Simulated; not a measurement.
Consider the formal exchange of groups at the Al–Si bond: `[AlH2][SiH2][SiH2][SiH3]` + `[CH3][AlH][OH]` → `[CH3][Al]([OH])[AlH2]` + trisilane.

Computed with an electronic-structure code on PBE0-D4/def2-TZVP structures; ΔE is electronic, products minus reactants. CCSD(T)/CBS adds triple-zeta CCSD(T) − MP2 to the extrapolated MP2 energy (def2 sets, frozen cores). Functionals use def2-TZVPP. One conformer a species, not always the lowest. Close contacts that the SMILES don't draw, and that count in the energies: H···Al 2.01 Å in `[AlH2][SiH2][SiH2][SiH3]`.

`[AlH2][SiH2][SiH2][SiH3]`:

Cartesian coordinates in Å:
```
Al 0.528 0.643 1.818
Si 0.058 1.750 -0.335
Si 0.250 -0.169 -1.656
Si -0.670 -1.621 -0.076
H 2.021 0.139 2.037
H -0.507 0.695 3.020
H -1.338 2.253 -0.490
H 0.995 2.818 -0.784
H -0.454 -0.265 -2.964
H 1.673 -0.569 -1.832
H -0.050 -1.193 1.257
H -2.125 -1.404 0.132
H -0.380 -3.077 -0.126
```

`[CH3][AlH][OH]`:

Z-matrix (Å, degrees):
```
C
Al 1 1.941
H 1 1.092 2 111.9
H 1 1.095 2 111.0 3 120.7
H 1 1.095 2 111.2 3 -121.1
O 2 1.701 1 117.6 3 -3.3
H 2 1.589 1 124.2 3 176.8
H 6 0.956 2 122.5 1 -179.8
```

`[CH3][Al]([OH])[AlH2]`:

Z-matrix (Å, degrees):
```
C
Al 1 1.951
H 1 1.093 2 111.5
H 1 1.095 2 111.3 3 120.7
H 1 1.095 2 111.3 3 -120.7
O 2 1.708 1 114.7 3 0.5
Al 2 2.604 1 125.3 3 -179.5
H 6 0.955 2 123.8 1 -179.8
H 7 1.598 2 122.4 1 -87.8
H 7 1.598 2 122.5 1 91.8
```

`[SiH3][SiH2][SiH3]`:

```xyz
11

Si    0.065   -0.329    1.923
Si    0.955    0.004   -0.214
Si   -0.764    0.326   -1.766
H     1.140   -0.536    2.929
H    -0.821   -1.524    1.918
H    -0.742    0.856    2.322
H     1.768   -1.181   -0.607
H     1.849    1.197   -0.203
H    -1.573    1.515   -1.382
H    -1.655   -0.866   -1.785
H    -0.222    0.539   -3.135
```

CCSD(T)/CBS gives +0.26 eV.

(1) Another level gave +0.18 eV. Which?
A. MP2/def2-TZVPP
B. HF/def2-TZVPP
C. BHLYP/def2-TZVPP
D. CCSD/def2-TZVPP

(2) What do rigid-rotor, harmonic-oscillator terms from PBE0-D4/def2-TZVP frequencies (298.15 K, 1 bar) make of the CCSD(T)/CBS value? (Estimate.)

Largest T1 diagnostic among the species: 0.014.

Results:

(1) D. CCSD/def2-TZVPP 0.18, MP2/def2-TZVPP 0.28, HF/def2-TZVPP -0.06, BHLYP 0.11 eV.

(2) The calculation gave: ΔZPE = 0.00 eV, ΔH = +0.29 eV, ΔS = 30 J/(mol·K), ΔG = +0.19 eV. Modes under 50 cm⁻¹ make the entropy rough.

The D4 term adds +0.12 eV with B3LYP and +0.06 eV with PBE0; it sums over pairs of atoms, weighted by their polarisabilities, and B3LYP, whose exchange is more repulsive, gets the larger term. In def2-TZVPP, CCSD(T) changes the Hartree–Fock value by +0.29 eV (the triples alone add +0.05 eV) and MP2 changes it by +0.34 eV.

B3LYP here is the variant with VWN-RPA as its local correlation; programs differ in this.

CCSD(T)/CBS has its own doubt, a few kJ/mol and more with outer-core shells, so smaller differences from it don't rank the levels.

Wall times of runs on species here (8 to 13 atoms): PBE0-D4/def2-TZVPP single point (4 runs), 1.4 to 5.5 s each; PBE0-D4/def2-TZVP relaxation (4 runs), 7.5 s to 3.6 min each; CCSD(T)/def2-TZVPP single point (4 runs), 15 s to 2.7 min each; PBE0-D4/def2-TZVP vibrational analysis (4 runs), 52 s to 4 min each. They ran on 2 to 4 threads of Arm Neoverse V1 or Intel Xeon 6975P-C (where recorded). Some hosts were shared, so the times are rough. The program was a development build.
